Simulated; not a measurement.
The mean radii <r> (bohr) of the occupied orbitals of an atom or ion are listed with their occupations. Method: scalar-relativistic Kohn-Sham, PBEsol, spin-polarised, spherical densities, finite nucleus; Fermi nuclear charge, rms radius of each element as measured or else 0.836 A^(1/3) + 0.57 fm; computed with a radial shooting solver on a logarithmic mesh with Libxc functionals.

orbital  occ.      <r>
1s down     1  0.01281
1s up       1  0.01281
2s up       1  0.05373
2s down     1  0.05373
2p up       3  0.05065
2p down     3  0.05065
3s up       1   0.1387
3s down     1   0.1387
3p up       3   0.1439
3p down     3   0.1439
3d up       5   0.1312
3d down     5   0.1312
4s up       1   0.2990
4s down     1   0.2990
4p up       3   0.3238
4p down     3   0.3238
4d up       5   0.3352
4d down     5   0.3351
4f up       7   0.3276
4f down     7   0.3274
5s up       1   0.6141
5s down     1   0.6125
5p up       3   0.6934
5p down     3   0.6912
5d up       5   0.8059
5d down     5   0.8034
6s up       1    1.338
6s down     1    1.353
6p up       3    1.657
6p down     3    1.695
5f up       7    1.204
7s up       1    3.424
7s down     1    3.526

Name the element and its charge. Open shells, if any, are filled with parallel spins first.

Answer. Z = 96, curium, charge +1: Cm+ in [Rn] 5f7 7s2. The 1s radius gives Z: for a bare nucleus <r> = (2 gamma + 1)/(2Z) with gamma = sqrt(1 - (Z/c)^2), 0.01264 bohr for Z = 96, and screening makes it slightly larger (0.01281 here). The occupations add up to 95, and the charge is Z minus that.

The run behind this took 0.48 s on one thread (processor not recorded).
